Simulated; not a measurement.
Which method gave which barrier?

Saddle point of CH5ClO2Si, singlet (CH₅ClO₂Si ([CH3][O][SiH]([OH])[Cl]) → CH₃ClOSi ([Cl][SiH]1[CH2][O]1) + H₂O; bonds formed: Si1–C4, O2–H5; bonds broken: Si1–O2, C4–H5), PBE0-D4/def2-TZVP structure:

Si1  (-0.308, 0.756, 0.232)
O2  (1.397, 0.140, 0.616)
O3  (-1.092, 0.185, -1.070)
C4  (-0.689, -1.071, -0.359)
H5  (0.931, -0.759, 0.330)
H6  (-0.977, 0.939, 1.525)
Cl7  (0.357, 2.662, -0.294)
H8  (2.116, 0.455, 0.050)
H9  (-1.562, -1.586, 0.041)
H10  (-0.173, -1.720, -1.072)
(Å)

Computed with an electronic-structure code (basis: def2-TZVPP, with def2-QZVPP for the basis limit); correlated methods freeze the cores. Extrapolation: Hartree–Fock as exp(−7.88 √X), correlation as X^−2.97. Four methods, as single points on the PBE0-D4 structures, gave these electronic barriers from the start structure: 3.107, 3.348, 3.482, 4.368 eV.

(1) The methods were, in alphabetical order, HF, MP2, PBE-D4, r2SCAN-D4. Which gave which? (Judge from chemistry; the calculation decides.)

The T1 diagnostic stays at or below 0.013.

Results:

(1) The calculation gives: PBE-D4 3.107; r2SCAN-D4 3.348; MP2 3.482; HF 4.368 eV. For comparison, CCSD(T) at an estimated basis limit (MP2 extrapolated from triple and quadruple zeta, plus CCSD(T) − MP2 in triple zeta) gives 3.526 eV.

Labels in which every atom is bracketed show which atoms are joined, not bond orders.

For scale, one of the runs: CCSD(T)/def2-TZVPP, 247 basis functions, launched by `dft run in.yaml --threads 4 --pin off --events-out ev --progress --plain --max-ram 9574MiB`. The run took 2.6 min on 4 CPU threads of an Arm Neoverse V1 (shared host), with 5.1 GiB of host memory at its peak.
